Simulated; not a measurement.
# One reagent, a row of partners

Four-centre ligand exchange: SiHClF₂ ([F][SiH]([F])[Cl]) meets different reagents, and the same bond of it breaks. Each row is one chosen step, not always the lowest open to these reactants.

Gas-phase electronic energies, without zero-point energy, by CCSD(T) at an estimated basis limit (MP2 extrapolated from triple and quadruple zeta, plus CCSD(T) − MP2 in triple zeta); the program, def2-TZVPP and QZVPP, frozen cores, on PBE0-D4/def2-TZVP structures. Extrapolation: Hartree–Fock as exp(−7.88 √X), correlation as X^−2.97. All energies, in eV, count from the separated reactants, without counterpoise correction; the start and end structures are the complexes reached by relaxing down from the saddle, and deeper ones may exist. Brackets give SMILES, or, where every atom is bracketed, only which atoms are joined. Steps whose reference was doubtful or whose search ended elsewhere are left out.

| reactants | products | broken | formed | start structure | saddle | end structure |
| --- | --- | --- | --- | --- | --- | --- |
| SiHClF₂ ([F][SiH]([F])[Cl]) + NH₃ | SiNH₃F₂ ([NH2][SiH]([F])[F]) + HCl | Cl–Si, H–N | Cl–H, N–Si | -0.208 | ? | 0.124 |
| SiHClF₂ ([F][SiH]([F])[Cl]) + H₂ | SiH₂F₂ ([F][SiH2][F]) + HCl | Cl–Si, H–H | Cl–H, H–Si | -0.016 | 2.437 | 0.785 |
| SiHClF₂ ([F][SiH]([F])[Cl]) + CH₄ | CH₄F₂Si ([CH3][SiH]([F])[F]) + HCl | Cl–Si, C–H | Cl–H, C–Si | -0.048 | 2.787 | 0.864 |

What is the height of the saddle for SiHClF₂ ([F][SiH]([F])[Cl]) + NH₃? (Judge from chemistry; the value comes from the calculation.)

Computed: 0.611 eV relative to the separated reactants, the lowest of the series; above its start structure the barrier is 0.611 − (-0.208) ≈ 0.819 eV.

The T1 diagnostic stays at or below 0.012.

For scale, one of the runs: CCSD(T)/def2-TZVPP, 247 basis functions, launched by `dft run in.yaml --threads 8 --pin off --events-out ev --progress --plain --max-ram 19148MiB`. Hardware: 8 CPU threads of an Intel Xeon 6975P-C, shared host. Wall time 21 s; peak host memory 5.7 GiB.
